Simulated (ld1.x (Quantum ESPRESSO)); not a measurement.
Cutoff test, Tl (Z = 81), ultrasoft

* Element: Tl (Z = 81)
* Generator: ld1.x (Quantum ESPRESSO) 7.5
* Type: ultrasoft
* Functional: PBEsol
* Relativity: scalar-relativistic
* Frozen core: [Xe] 4f14 5d10
* Valence charge: 3
* Reference configuration: 6s2 6p1
* Partial waves: 6s (bound): rcut 1.70, rcutus 2.30 bohr; 6s channel at -0.3 Ry: rcut 1.70, rcutus 2.30 bohr; 6p (bound): rcut 2.60, rcutus 2.90 bohr; 6p channel at 0.25 Ry: rcut 2.60, rcutus 2.90 bohr
* Local potential: all-electron potential smoothed inside 2.15 bohr (lloc = -2)
* Core correction: Bessel-smoothed model core inside 1.60 bohr
* Augmentation charge: PSQ, inside the norm-conserving radii

The pseudo-atom Hamiltonian at the reference potential is diagonalised in spherical Bessel functions j_l(qr) that vanish at 20 bohr, with q² up to the cutoff. All-electron valence levels (Ry): 6s -0.7053, 6p -0.1735.

**Question.** How do the lowest levels (Ry) of each channel move with the cutoff, and are there ghosts?

**Answer.**

```tsv
cutoff (Ry)	s #1	p #1	p #2	d #1	d #2	f #1	f #2	Σ f·Δε (mRy)
8	-0.7051	-0.1734	0.0260	0.0364	0.1021	0.0990	0.2228	0.6
10	-0.7051	-0.1735	0.0260	0.0359	0.1008	0.0990	0.2228	0.5
12	-0.7052	-0.1735	0.0260	0.0357	0.1003	0.0990	0.2228	0.3
400	-0.7053	-0.1735	0.0260	0.0356	0.1002	0.0990	0.2228	0.0
```

Result: no extra level below or beside the all-electron valence levels (s, p, d, f tested); 10 mRy is reached at 6 Ry and 1 mRy at 8 Ry.

Test run stopped at test 1 of 7 (negative rho).

Time and hardware: the run behind this needed 1.5 s of wall time on one thread (processor not recorded).
